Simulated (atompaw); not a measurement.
**Plane-wave convergence, PAW (atompaw) potential for thorium**

atompaw 4.2.0.5 input, output lines left out:

```
Th 90
GGA-PBESOL scalarrelativistic loggrid 2001 logderivrange -6 5 276
7 7 6 5 0 0
7 0 0
7 1 0
6 2 2
5 3 0
0 0 0
c
c
c
c
c
v
v
c
c
c
c
v
v
c
c
c
v
c
v
3
3.00 2.25 2.30 2.85
n
n
y
-0.3
n
y
-0.75
n
custom rrkj gramschmidtortho besselshape
4 -0.5 troulliermartins
2.25
3.00
2.75
2.60
3.00
3.00
3.00
1.80
```

The pseudo-atom Hamiltonian at the reference potential is diagonalised in spherical Bessel functions j_l(qr) that vanish at 20 bohr, with q² up to the cutoff. All-electron valence levels (Ry): 6s -4.3274, 7s -1.0998, 6p -2.6600, 7p -0.7462, 6d -1.0949, 5f -1.2250.

**Question.** How do the lowest levels (Ry) of each channel move with the cutoff, and are there ghosts?

**Answer.**

| cutoff (Ry) | s #1 | s #2 | s #3 | p #1 | p #2 | d #1 | f #1 | f #2 | Σ f·Δε (mRy) |
| --- | --- | --- | --- | --- | --- | --- | --- | --- | --- |
| 8 | -4.3174 | -1.0996 | -0.4596 | -2.6525 | -0.7275 | -1.0892 | -1.1557 | -0.3061 | 76.9 |
| 10 | -4.3258 | -1.0997 | -0.4599 | -2.6588 | -0.7352 | -1.0940 | -1.2033 | -0.3100 | 12.8 |
| 12 | -4.3271 | -1.0997 | -0.4610 | -2.6598 | -0.7406 | -1.0948 | -1.2201 | -0.3120 | 2.4 |
| 18 | -4.3273 | -1.0998 | -0.6186 | -2.6600 | -0.7459 | -1.0949 | -1.2249 | -0.3149 | 0.9 |
| 21 | -4.3274 | -1.0998 | -0.9036 | -2.6600 | -0.7461 | -1.0949 | -1.2249 | -0.3164 | 0.4 |
| 25 | -4.3274 | -1.1101 | -1.0998 | -2.6600 | -0.7462 | -1.0949 | -1.2250 | -0.3201 | 0.2 |
| 400 | -4.3274 | -1.3729 | -1.0998 | -2.6600 | -0.7462 | -1.0949 | -1.2250 | -0.3283 | 0.0 |

Result: ghost state, extra bound levels that the all-electron valence spectrum of the same l lacks: s at -18.7 eV (a true bound ghost makes a file unfit for plane-wave use); 10 mRy is reached at 12 Ry and 1 mRy at 18 Ry.

Time and hardware: the atompaw run behind this needed 15 s of wall time on one thread (processor not recorded).
